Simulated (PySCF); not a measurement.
Input for PySCF:
```python
from pyscf import gto, scf, dft

mol = gto.M(
    atom='''
N     0.000000   -0.000000    0.000000
H     0.015026    1.027722   -0.019448
H     0.882651   -0.526736    0.017100
H    -0.897677   -0.500986    0.002349
''',
    basis='def2-svp',
    charge=1,
    spin=1,
    verbose=4,
)

mf = dft.UKS(mol)
mf.xc = 'bhandhlyp'
mf.kernel()
```

### Question
Estimate the <S^2> that BHANDHLYP/def2-SVP (PySCF) returns for this input.

### Answer
0.755

### Question
What is the computed Mulliken (on the basis functions themselves) charges in atom order (BHANDHLYP/def2-SVP)?

### Answer
N1 0.16, H2 0.28, H3 0.28, H4 0.28

### Question
Predict the total energy from BHANDHLYP/def2-SVP.

### Answer
-56.1160 Eh

### Question
Give the HOMO energy at the level BHANDHLYP/def2-SVP.

### Answer
-21.70 eV

### Question
What is the computed number of basis functions (BHANDHLYP/def2-SVP)?

### Answer
29

### Question
Predict the nuclear repulsion energy from BHANDHLYP/def2-SVP.

### Answer
11.7015 Eh

These values belong to the state on which the SCF converged, which isn't shown to be the lowest.
